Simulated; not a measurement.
Values are calculated unless marked as measured or tabulated.
Species: Cm V. Configuration: [Hg] 5f6 6p5 6d1 (not the ground configuration).

Code: a radial shooting solver on a logarithmic mesh with Libxc functionals. Model: Dirac Kohn-Sham, PBE, spin-unpolarised, spherical densities, point nucleus; open shells fill j = l - 1/2 first.

Energy parts (hartree):
part                       energy
total                 -31362.8278
kinetic                39501.4777
electron-nucleus      -81811.5898
Hartree                11464.4158
exchange-correlation    -517.1315

Orbitals (lengths in bohr, moments of r in powers of bohr):
[
 {"orbital": "1s1/2", "occ.": "2", "eigenvalue (hartree)": "-4729.097", "<r^2>": "0.0002309", "<r^4>": "1.549e-07", "<r>": "0.01278"},
 {"orbital": "2s1/2", "occ.": "2", "eigenvalue (hartree)": "-899.0574", "<r^2>": "0.003379", "<r^4>": "0.00002057", "<r>": "0.05281"},
 {"orbital": "2p1/2", "occ.": "2", "eigenvalue (hartree)": "-867.7716", "<r^2>": "0.002308", "<r^4>": "0.00001163", "<r>": "0.04253"},
 {"orbital": "2p3/2", "occ.": "4", "eigenvalue (hartree)": "-693.4104", "<r^2>": "0.003469", "<r^4>": "0.00002369", "<r>": "0.05334"},
 {"orbital": "3s1/2", "occ.": "2", "eigenvalue (hartree)": "-231.2857", "<r^2>": "0.02191", "<r^4>": "0.0007309", "<r>": "0.1378"},
 {"orbital": "3p1/2", "occ.": "2", "eigenvalue (hartree)": "-217.1367", "<r^2>": "0.01961", "<r^4>": "0.0006160", "<r>": "0.1292"},
 {"orbital": "3p3/2", "occ.": "4", "eigenvalue (hartree)": "-176.5064", "<r^2>": "0.02568", "<r^4>": "0.001033", "<r>": "0.1486"},
 {"orbital": "3d3/2", "occ.": "4", "eigenvalue (hartree)": "-154.6327", "<r^2>": "0.01916", "<r^4>": "0.0006462", "<r>": "0.1278"},
 {"orbital": "3d5/2", "occ.": "6", "eigenvalue (hartree)": "-146.6054", "<r^2>": "0.02076", "<r^4>": "0.0007470", "<r>": "0.1334"},
 {"orbital": "4s1/2", "occ.": "2", "eigenvalue (hartree)": "-61.64407", "<r^2>": "0.1007", "<r^4>": "0.01451", "<r>": "0.2984"},
 {"orbital": "4p1/2", "occ.": "2", "eigenvalue (hartree)": "-55.20337", "<r^2>": "0.09995", "<r^4>": "0.01464", "<r>": "0.2961"},
 {"orbital": "4p3/2", "occ.": "4", "eigenvalue (hartree)": "-44.38186", "<r^2>": "0.1265", "<r^4>": "0.02326", "<r>": "0.3337"},
 {"orbital": "4d3/2", "occ.": "4", "eigenvalue (hartree)": "-34.29417", "<r^2>": "0.1245", "<r^4>": "0.02379", "<r>": "0.3287"},
 {"orbital": "4d5/2", "occ.": "6", "eigenvalue (hartree)": "-32.33617", "<r^2>": "0.1327", "<r^4>": "0.02695", "<r>": "0.3397"},
 {"orbital": "4f5/2", "occ.": "6", "eigenvalue (hartree)": "-19.05584", "<r^2>": "0.1232", "<r^4>": "0.02667", "<r>": "0.3250"},
 {"orbital": "4f7/2", "occ.": "8", "eigenvalue (hartree)": "-18.52716", "<r^2>": "0.1271", "<r^4>": "0.02831", "<r>": "0.3303"},
 {"orbital": "5s1/2", "occ.": "2", "eigenvalue (hartree)": "-15.24641", "<r^2>": "0.4207", "<r^4>": "0.2474", "<r>": "0.6134"},
 {"orbital": "5p1/2", "occ.": "2", "eigenvalue (hartree)": "-12.66892", "<r^2>": "0.4527", "<r^4>": "0.2914", "<r>": "0.6349"},
 {"orbital": "5p3/2", "occ.": "4", "eigenvalue (hartree)": "-9.97201", "<r^2>": "0.5723", "<r^4>": "0.4662", "<r>": "0.7142"},
 {"orbital": "5d3/2", "occ.": "4", "eigenvalue (hartree)": "-6.21827", "<r^2>": "0.7037", "<r^4>": "0.7412", "<r>": "0.7875"},
 {"orbital": "5d5/2", "occ.": "6", "eigenvalue (hartree)": "-5.81422", "<r^2>": "0.7529", "<r^4>": "0.8495", "<r>": "0.8146"},
 {"orbital": "6s1/2", "occ.": "2", "eigenvalue (hartree)": "-3.52824", "<r^2>": "1.943", "<r^4>": "5.331", "<r>": "1.321"},
 {"orbital": "6p1/2", "occ.": "2", "eigenvalue (hartree)": "-2.73829", "<r^2>": "2.351", "<r^4>": "7.958", "<r>": "1.450"},
 {"orbital": "6p3/2", "occ.": "3", "eigenvalue (hartree)": "-2.25149", "<r^2>": "3.056", "<r^4>": "13.42", "<r>": "1.654"},
 {"orbital": "5f5/2", "occ.": "6", "eigenvalue (hartree)": "-1.77354", "<r^2>": "1.521", "<r^4>": "4.274", "<r>": "1.132"},
 {"orbital": "5f7/2", "occ.": "0", "eigenvalue (hartree)": "-1.71699", "<r^2>": "1.590", "<r^4>": "4.685", "<r>": "1.157"},
 {"orbital": "6d3/2", "occ.": "1", "eigenvalue (hartree)": "-1.31943", "<r^2>": "5.174", "<r^4>": "40.06", "<r>": "2.144"},
 {"orbital": "6d5/2", "occ.": "0", "eigenvalue (hartree)": "-1.27155", "<r^2>": "5.532", "<r^4>": "45.63", "<r>": "2.218"},
 {"orbital": "7s1/2", "occ.": "0", "eigenvalue (hartree)": "-1.21430", "<r^2>": "9.008", "<r^4>": "111.2", "<r>": "2.853"},
 {"orbital": "7p1/2", "occ.": "0", "eigenvalue (hartree)": "-0.99682", "<r^2>": "11.38", "<r^4>": "177.9", "<r>": "3.206"},
 {"orbital": "7p3/2", "occ.": "0", "eigenvalue (hartree)": "-0.89199", "<r^2>": "13.84", "<r^4>": "261.0", "<r>": "3.536"},
 {"orbital": "6f5/2", "occ.": "0", "eigenvalue (hartree)": "-0.60057", "<r^2>": "16.42", "<r^4>": "394.6", "<r>": "3.829"},
 {"orbital": "6f7/2", "occ.": "0", "eigenvalue (hartree)": "-0.59596", "<r^2>": "16.74", "<r^4>": "409.2", "<r>": "3.865"}
]

The highest occupied level is 6d3/2 at -35.904 eV. The configuration is held as typed, so some empty levels lie below it. Summed over all electrons, <r^2> = 47.79 bohr^2, which gives a Langevin (diamagnetic) susceptibility term of -37.9 x 10^-6 cm^3/mol. The density falls to 0.001 e/bohr^3 at r = 3.49 bohr.

The calculation behind this took 0.33 s on one thread (processor not recorded).
